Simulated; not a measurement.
The same ligand exchange along the group O, S, Se, Te.

Program: an electronic-structure code. Geometries: PBE0-D4/def2-TZVP. ΔE: electronic, gas phase. CCSD(T)/CBS is the MP2 limit (def2-TZVPP, def2-QZVPP) plus CCSD(T) − MP2 in def2-TZVPP, frozen cores. Functionals use def2-TZVPP. Elements past krypton have def2 core potentials. For Ge, Se, Te outer-core shells are correlated without core-valence functions, which leaves a few kJ/mol of doubt a bond. Scalar relativity is left out up to krypton. Each species was taken in one conformer, which may not be the lowest.

| reaction | CCSD(T)/CBS(def2) (kcal/mol) |
| --- | --- |
| `[GeH3][O][GeH3]` + `C=CN[SiH2]Cl` → `C=C[N]([GeH3])[SiH2]Cl` + `[OH][GeH3]` | ? |
| `[GeH3][S][GeH3]` + `C=CN[SiH2]Cl` → `C=C[N]([GeH3])[SiH2]Cl` + `[SH][GeH3]` | 9.2 |
| `[GeH3][Se][GeH3]` + `C=CN[SiH2]Cl` → `C=C[N]([GeH3])[SiH2]Cl` + `[GeH3][SeH]` | 12.1 |
| `[GeH3][Te][GeH3]` + `C=CN[SiH2]Cl` → `C=C[N]([GeH3])[SiH2]Cl` + `[GeH3][TeH]` | 14.0 |

(1) Fill in the missing values. (An estimate is asked.)

Largest T1 diagnostic: 0.012, for `[GeH3][O][GeH3]`.

## Answers

(1) Computed: `[GeH3][O][GeH3]` + `C=CN[SiH2]Cl` → `C=C[N]([GeH3])[SiH2]Cl` + `[OH][GeH3]`: +4.3 kcal/mol.

Wall times of runs on species here: PBE0-D4/def2-TZVP vibrational analysis (9 runs), 11 s to 2.4 min each. They ran on 2 to 4 threads of various Arm Neoverse and Intel Xeon processors (where recorded). Some shared hosts; development build.
